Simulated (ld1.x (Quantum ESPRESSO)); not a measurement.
**PBEsol ultrasoft dataset for beryllium (Be), scalar-relativistic all-electron reference.**

* Element: Be (Z = 4)
* Generator: ld1.x (Quantum ESPRESSO) 7.5
* Type: ultrasoft
* Functional: PBEsol
* Relativity: scalar-relativistic
* Frozen core: none
* Valence charge: 4
* Reference configuration: 1s2 2s0 2p0 (charge +2)
* Partial waves: 1s (bound): rcut 0.65, rcutus 0.80 bohr; 2s (bound, empty): rcut 0.65, rcutus 0.80 bohr; 2p (bound, empty): rcut 2.15, rcutus 2.45 bohr; 2p channel at -0.6 Ry: rcut 2.15, rcutus 2.45 bohr; 3d channel at -0.2 Ry: rc 2.00 bohr
* Local potential: the d channel
* Core correction: none
* Augmentation charge: PSQ, inside the norm-conserving radii

All-electron outer shells of the reference configuration (PBEsol, scalar-relativistic, ld1.x):

```tsv
shell	level (eV)	outermost node (bohr)	outermost maximum (bohr)
1s	-131.39	–	0.27
2s	-20.69	0.58	1.69
2p	-17.12	–	1.51
```

Calculated quality:

```
Cutoffs needed                            : 70 Ry and 120 Ry (the cutoffs (Ry, on a coarse ladder) from which the occupation-weighted sum of valence levels, in a spherical-Bessel basis at the reference potential, stays within 10 and 1 mRy of its value at 400 Ry) The cutoffs count occupied waves only; the empty 2s level needs 120 Ry at the loose tolerance.
Ghost test                                : no extra level below or beside the all-electron valence levels (s, p, d, f tested) (spherical-Bessel basis up to 400 Ry, 20 bohr box)
Largest excitation error                  : +725 meV (all-electron minus pseudo) for 1s1 2s2 2p0, out of 7 test configurations
Lowest eigenvalue of the overlap operator : 0.18 (s channel)
Density cutoff estimated by the generator : 684 Ry
```

Generation and tests took about 1.8 s on one core of a shared server CPU.
